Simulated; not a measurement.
Consider the formal exchange of groups at a Ge–N bond: `C=C[SiH2][NH][GeH3]` + `CS[SiH3]` → `CS[SiH2][GeH3]` + `C=C[SiH2]N`.

Program: an electronic-structure code. Geometries: PBE0-D4/def2-TZVP. ΔE: electronic, gas phase. CCSD(T)/CBS is the MP2 limit (def2-TZVPP, def2-QZVPP) plus CCSD(T) − MP2 in def2-TZVPP, frozen cores. Functionals use def2-TZVPP. B3LYP here is the variant with VWN-RPA as its local correlation; programs differ in this. HSE06 is defined as in plane-wave codes. For Ge outer-core shells are correlated without core-valence functions, which leaves a few kJ/mol of doubt a bond. Scalar relativity is left out up to krypton. Each species was taken in one conformer, which may not be the lowest.

`C=C[SiH2][NH][GeH3]`:

Z-matrix (Å, degrees):
```
Si
C 1 1.858
N 1 1.719 2 111.6
H 1 1.489 2 111.6 3 117.8
H 1 1.494 2 105.7 3 -124.2
C 2 1.331 1 122.2 3 121.3
H 2 1.089 1 119.4 3 -58.2
Ge 3 1.837 1 128.1 2 138.3
H 3 1.010 1 116.7 2 -53.3
H 6 1.087 2 122.6 1 -180.0
H 6 1.087 2 121.4 1 0.2
H 8 1.539 3 108.5 1 -145.1
H 8 1.543 3 111.7 1 95.1
H 8 1.534 3 107.0 1 -25.1
```

`CS[SiH3]`:

Cartesian coordinates in Å:
```
C -0.608 -0.182 -1.385
S 0.330 -1.252 -0.257
Si 0.614 0.113 1.346
H -1.548 0.136 -0.935
H -0.825 -0.774 -2.273
H -0.022 0.690 -1.677
H 1.382 -0.615 2.385
H -0.690 0.570 1.898
H 1.369 1.315 0.899
```

`CS[SiH2][GeH3]`:

Z-matrix (Å, degrees):
```
C
S 1 1.816
H 1 1.090 2 111.4
H 1 1.090 2 106.6 3 -118.6
H 1 1.090 2 111.0 3 122.9
Si 2 2.130 1 99.8 3 -62.5
Ge 6 2.383 2 112.1 1 64.4
H 6 1.491 2 110.4 1 -57.9
H 6 1.486 2 105.4 1 -175.8
H 7 1.537 6 110.3 2 63.6
H 7 1.539 6 111.0 2 -175.8
H 7 1.540 6 110.8 2 -56.1
```

`C=C[SiH2]N`:

Z-matrix (Å, degrees):
```
Si
C 1 1.865
N 1 1.715 2 114.9
H 1 1.488 2 108.4 3 -120.8
H 1 1.488 2 108.4 3 120.8
C 2 1.330 1 123.1 3 0.1
H 2 1.091 1 118.8 3 -179.9
H 3 1.006 1 121.5 2 75.9
H 3 1.006 1 121.5 2 -76.3
H 6 1.087 2 122.6 1 180.0
H 6 1.087 2 121.2 1 -0.0
```

```csv
level,ΔE (kJ/mol),difference from CCSD(T)/CBS
LDA (SPW92),-26.0,-18.2
PBE-D4,-24.5,-16.7
revPBE-D4,-21.0,-13.2
BLYP-D4,-14.1,-6.3
r2SCAN-D4,-16.0,-8.2
B97M-V,-10.7,-2.9
PBE0-D4,-19.9,-12.1
B3LYP-D4,-11.7,-3.9
r2SCANh-D4,-15.3,-7.5
r2SCAN0-D4,-14.1,-6.3
CAM-B3LYP-D4,-6.6,1.2
ωB97M-V,-8.2,-0.4
B2PLYP,-4.7,3.1
PBE-QIDH,-8.6,-0.8
PBE,-23.5,-15.7
revPBE,-22.1,-14.3
BLYP,-12.6,-4.8
r2SCAN,-15.7,-7.9
PBE0,-18.8,-11.0
B3LYP,-9.9,-2.1
r2SCAN0,-13.8,-6.0
HSE06,-18.8,-11.0
BHLYP,-3.0,4.8
CAM-B3LYP,-5.3,2.5
LC-ωPBE,-11.5,-3.7
RPA@PBE/def2-TZVPP,2.6,10.4
HF/def2-SVP,12.3,20.1
MP2/def2-SVP,6.8,14.6
CCSD/def2-SVP,4.4,12.2
CCSD(T)/def2-SVP,3.8,11.6
MP2/def2-TZVPP,0.5,8.3
SCS-MP2/def2-TZVPP,5.7,13.5
CCSD/def2-TZVPP,-1.6,6.2
CCSD(T)/def2-TZVPP,-2.8,5.0
HF/def2-QZVPP,12.3,20.1
MP2/def2-QZVPP,-2.0,5.8
SCS-MP2/def2-QZVPP,3.6,11.4
HF/CBS(def2),12.5,20.3
MP2/CBS(def2),-4.4,3.4
CCSD/CBS(def2),-6.5,1.3
CCSD(T)/CBS,-7.8,0
```

Largest T1 diagnostic among the species: 0.012.

Leaving LDA and LC-ωPBE aside and taking each functional with its dispersion term where it has one, the values spread over 19.8 kJ/mol, from PBE-D4 to B2PLYP. At CCSD(T), def2-SVP lies +11.6 kJ/mol from the extrapolated value and def2-TZVPP +5.0 kJ/mol. In def2-TZVPP, CCSD(T) changes the Hartree–Fock value by −14.1 kJ/mol (the triples alone add −1.3 kJ/mol) and MP2 changes it by −10.8 kJ/mol.

CCSD(T)/CBS has its own doubt, a few kJ/mol and more with outer-core shells, so smaller differences from it don't rank the levels.

Wall-clock times of runs on species here (9 to 14 atoms): LC-wPBE/def2-TZVPP single point (3 runs), 1.2 to 7 s each on 2 to 4 threads, plus one NVIDIA H100 GPU for one of the runs; BLYP-D4/def2-TZVPP single point (4 runs), 1 to 4.4 s each on 2 to 4 threads, plus one NVIDIA H100 GPU for one of the runs; B3LYP-D4/def2-TZVPP single point (4 runs), 1.9 to 11 s each on 2 to 4 threads, plus one NVIDIA H100 GPU for one of the runs; CAM-B3LYP-D4/def2-TZVPP single point (4 runs), 1.4 to 7.5 s each on 2 to 4 threads, plus one NVIDIA H100 GPU for one of the runs; MP2/def2-QZVPP single point (4 runs), 6.5 to 51 s each on 2 to 4 threads, plus one NVIDIA H100 GPU for one of the runs; PBE0-D4/def2-TZVP vibrational analysis (4 runs), 39 s to 5.3 min each on 2 to 4 threads, plus one NVIDIA H100 GPU for one of the runs. They ran on various AMD EPYC, Arm Neoverse and Intel Xeon processors (where recorded). Some hosts and some GPUs were shared, and the program was a development build.
